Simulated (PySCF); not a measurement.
Compound: C₆H₆O₂P₂.
Numbering: `[CH3:1][O:2][C:3](=[O:4])[c:5]1[cH:6][p:7][cH:8][p:9][cH:10]1`

Structure used (GFN2-xTB), in Å, numbered top down from 1:
```
atom  x, y, z in Å
C1    -3.1117    0.0779   -0.3477
O2    -1.7092    0.0739   -0.5669
C3    -0.9408   -0.0412    0.5238
O4    -1.3904   -0.1450    1.6384
C5     0.5236   -0.0313    0.2102
C6     0.9268    0.1447   -1.1048
P7     2.5436    0.2041   -1.7273
C8     3.5121   -0.0105   -0.3105
P9     3.0868   -0.2382    1.3516
C10    1.3567   -0.2010    1.3071
H11   -3.4184    1.0154    0.1208
H12   -3.3968   -0.7505    0.3037
H13   -3.5715   -0.0252   -1.3274
H14    0.1449    0.2625   -1.8443
H15    4.5824   -0.0020   -0.4987
H16    0.8544   -0.3247    2.2606
```

Probes without a nucleus sit at each ring's centroid and 1 Å off its mean plane on both sides; NICS is minus the shielding there, NICSzz its component along the normal. Level: GIAO PBE0/pcSseg-1 (PySCF, non-relativistic, gas phase) on the GFN2-xTB geometry, one conformer.

Ring bond lengths (Å), with Mayer bond orders in brackets: C5–C6 1.387 (1.40), C6–P7 1.733 (1.32), P7–C8 1.730 (1.32), C8–P9 1.731 (1.31), P9–C10 1.731 (1.33), C10–C5 1.388 (1.45).

What do the NICS probes read (ppm)?

```
              ring                                                 type  NICS(0)  NICS(1), two faces  NICS(1)zz, two faces  rms pucker (Å)  centre to ring atoms, mean (Å)
C5–C6–P7–C8–P9–C10  6-membered ring with 2 P; formal bonds all aromatic     -6.5       -10.2 / -10.2         -24.9 / -24.9            0.00                            1.60
```

What can be read from them?

- C5–C6–P7–C8–P9–C10: mean NICS(1)zz -24.9 ppm, shielded.

How equal are the bonds by HOMA? Use HOMA with the parameters of Krygowski (1993).

- C5–C6–P7–C8–P9–C10: HOMA 0.91; the largest term is that of C6–P7, α(R − Ropt)² = 0.15.

List the ring angles and the Hirshfeld charges of the ring atoms.

- C5–C6–P7–C8–P9–C10: C5 126.2° (-0.011 e), C6 128.0° (-0.103 e), P7 102.9° (+0.117 e), C8 131.7° (-0.164 e), P9 102.6° (+0.123 e), C10 128.5° (-0.096 e); sum 720.0° against 720° for a flat convex ring.

What are the shieldings of the ring atoms and their hydrogens in the same run (means over atoms taken as equivalent)?

| atoms | environment | σ isotropic (ppm) |
| --- | --- | --- |
| C5 | substituted aromatic carbon | 51.8 |
| C6 (×2) | aromatic CH carbon | 23.4 |
| P7 (×2) | phosphorus bonded to 2 C | 50.0 |
| C8 | aromatic CH carbon | -14.4 |
| H14 (×2) | aromatic hydrogen | 21.26 |
| H15 | aromatic hydrogen | 20.49 |

Hardware: an Arm Neoverse V1 with one thread, no GPU, on a shared host. Cost: 58 s (grids of density and orbitals included), 0.95 GiB resident at most. This is the whole shielding run at PBE0/pcSseg-1, SCF included.
